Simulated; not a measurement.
All numbers were calculated with an electronic-structure code.

A structure relaxed at PBE0-D4/def2-TZVP, charge 0, multiplicity 1:

| atom | x (Å) | y (Å) | z (Å) |
| --- | --- | --- | --- |
| C1 | 1.9027 | -0.8282 | -0.2399 |
| C2 | 0.4189 | -1.1739 | -0.3137 |
| Ga3 | -0.7780 | 0.3324 | 0.0940 |
| N4 | -0.1041 | 1.9460 | 0.6119 |
| N5 | -2.5944 | 0.2274 | -0.0279 |
| H6 | 2.1686 | -0.0378 | -0.9471 |
| H7 | 2.5345 | -1.6919 | -0.4689 |
| H8 | 2.1856 | -0.4762 | 0.7558 |
| H9 | 0.1609 | -1.5491 | -1.3093 |
| H10 | 0.1813 | -1.9893 | 0.3773 |
| H11 | -0.6570 | 2.7753 | 0.7422 |
| H12 | 0.8782 | 2.1576 | 0.5937 |
| H13 | -3.2162 | 0.9497 | 0.2925 |
| H14 | -3.0811 | -0.6420 | -0.1606 |

Q: Give its formula and SMILES.

A: C2H9GaN2, `C[CH2][Ga]([NH2])[NH2]`.

Q: Point group (tolerance 0.08 Å, 0.16 Å for H)?

A: C1.

Q: Summarise the bond lengths by kind.

A: 1 × C–C 1.525 Å; 5 × C–H 1.093 to 1.095 Å; 1 × C–Ga 1.967 Å; 2 × Ga–N 1.823 to 1.824 Å; 4 × H–N 1.005 to 1.006 Å.

Wall times of runs on this molecule (14 atoms): PBE0-D4/def2-TZVP relaxation, 64 s; PBE0-D4/def2-TZVP vibrational analysis, 4.9 min. They ran on 4 threads of Arm Neoverse V2. The hosts were shared, so the times are rough. The program was a development build.
